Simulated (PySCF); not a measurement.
1-butanol (C4H10O), SMILES CCCCO. Heavy atoms are numbered as in [CH3:1][CH2:2][CH2:3][CH2:4][OH:5]. Hydrogens are named by the atom that carries them.

Geometry: PBE0-D3(BJ)/def2-SVP. The values are those of a single conformer.

The numbers are results of PySCF with PBE/def2-TZVP, not measurements.

ESP charges are fitted to the potential on shells at 1.4 to 2.0 van der Waals radii. Atomic charges (e), one atom of each kind:

```tsv
atom	ESP fit	Mulliken	meta-Löwdin	Löwdin	IAO
C1 (CH3)	-0.42	-0.34	-0.34	-0.32	-0.42
C2 (CH2)	0.13	-0.18	-0.19	-0.30	-0.25
C3 (CH2)	0.10	-0.15	-0.20	-0.28	-0.26
C4 (CH2)	0.16	-0.06	0.00	-0.39	-0.05
O5 (OH)	-0.64	-0.40	-0.52	-0.01	-0.55
H on C1	0.09	0.11	0.11	0.12	0.14
H on C2	-0.02	0.09	0.10	0.14	0.13
H on C3	0.01	0.09	0.11	0.14	0.14
H on C4	-0.02	0.07	0.08	0.11	0.11
H on O5	0.41	0.29	0.34	0.17	0.36
```

Computed Mayer and Wiberg (Löwdin basis) orders of the bonds:
| bond | Mayer | Wiberg |
|---|---|---|
| C1–C2 | 1.02 | 1.31 |
| C2–C3 | 1.00 | 1.23 |
| C3–C4 | 1.01 | 1.26 |
| C4–O5 | 1.13 | 1.62 |
